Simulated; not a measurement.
Abridged output of a molecular run:

```
Functional definition: HF
959 factors; integrals over basis functions are off by at most 1.2e-3 eV
mean field evaluation 1: about -6774.5003 eV, gradient 4.6e1 eV
mean field evaluation 2: about -6774.6249 eV, gradient 4.6e1 eV
mean field evaluation 4: about -6779.1178 eV, gradient 4.8e0 eV
mean field evaluation 8: about -6779.1964 eV, gradient 4.2e-1 eV
mean field evaluation 16: about -6778.9793 eV, gradient 4.8e0 eV
mean field -6779.19810139 eV, -249.1309351205 hartree, gradient 7.9e-6 eV, S^2 0.000000; 0 other end points of the search recorded, 0 dependent functions left out
5 core orbitals not correlated: weight in the atoms' cores, before any rotation towards them, 1.000 or more for the frozen orbitals, at most 0.000 for the correlated occupied ones
reference -6779.19810139 eV, -249.1309351205 hartree; 14, 14 occupied and 76, 76 virtual orbitals, 959 factors
second order -19.76655208 eV of doubles, -0.00000000 eV of singles
cycle   1  -20.05449210 eV  change   -2.9e-1 eV  update   1.1e-1
cycle   2  -20.57926027 eV  change   -5.2e-1 eV  update   3.4e-2
cycle   3  -20.73110131 eV  change   -1.5e-1 eV  update   2.0e-2
cycle   4  -20.72418943 eV  change    6.9e-3 eV  update   5.2e-3
cycle   5  -20.71973708 eV  change    4.5e-3 eV  update   2.2e-3
cycle   6  -20.72000772 eV  change   -2.7e-4 eV  update   6.3e-4
cycle   7  -20.71976682 eV  change    2.4e-4 eV  update   2.3e-4
cycle   8  -20.71963010 eV  change    1.4e-4 eV  update   6.8e-5
cycle   9  -20.71963484 eV  change   -4.7e-6 eV  update   2.4e-5
perturbative correction -0.63783614 eV, -0.0234400459 hartree
Total energy: -6800.55557237 eV, -249.9158077026 hartree
```

Its atoms:

Z-matrix (Å, degrees):
```
N
B 1 1.397
H 1 1.006 2 125.1
H 1 1.004 2 121.5 3 -180.0
N 2 1.443 1 120.1 3 -0.0
H 2 1.188 1 120.4 3 180.0
C 5 1.373 2 126.2 1 180.0
H 5 1.009 2 120.3 1 -0.1
O 7 1.201 5 125.9 2 -0.1
H 7 1.108 5 112.2 2 179.9
```

Task: Which basis set was used?
A. cc-pV(T+d)Z
B. def2-TZVPP
C. def2-SVP
D. def2-QZVPP

Result: C. It gives 95 functions.

Task: Write the keys of the input that set method, charge and spin (a neutral closed shell needs none for the last two).

Result: 
```yaml
correlation: {method: ccsd_t}
```

Wall times of runs on this molecule (10 atoms): CCSD(T)/def2-SVP single point, 11 s; CCSD(T)/def2-TZVPP single point, 4.7 min. They ran on 2 threads of Arm Neoverse N1. The hosts were shared with other jobs. The program was a development build.
